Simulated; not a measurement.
The numbers below are computed, except where a source is named.
B3+, 2 electrons, occupied as [He].

Code: a radial shooting solver on a logarithmic mesh with Libxc functionals. Model: non-relativistic Kohn-Sham, LDA (Slater exchange, Perdew-Wang correlation), spin-unpolarised, spherical densities, point nucleus.

Energy parts (hartree):
total: -21.74229
kinetic: 21.63159
electron-nucleus: -46.48585
Hartree: 5.74108
exchange-correlation: -2.62911

Orbitals (lengths in bohr, moments of r in powers of bohr; <r^-3> diverges for s and p1/2):
| orbital | occ. | eigenvalue (hartree) | <r^2> | <r^-3> | <r^4> |
|---|---|---|---|---|---|
| 1s | 2 | -8.42034 | 0.1460 | - | 0.05580 |

The highest occupied level is 1s at -229.13 eV. For comparison, the ionisation energy in NIST's Atomic Spectra Database is 259.37 eV (theoretical). In exact Kohn-Sham theory the highest level is minus the ionisation energy, but local and semilocal functionals leave it too shallow, through self-interaction and a potential that decays too fast; potentials with the right tail come closer. The electron density at the nucleus is 68.61 e/bohr^3. Summed over all electrons, <r^2> = 0.2921 bohr^2, which gives a Langevin (diamagnetic) susceptibility term of -0.231 x 10^-6 cm^3/mol. Virial ratio -V/T = 2.00512.

Cost: the calculation behind this needed 0.02 s on one thread (processor not recorded).
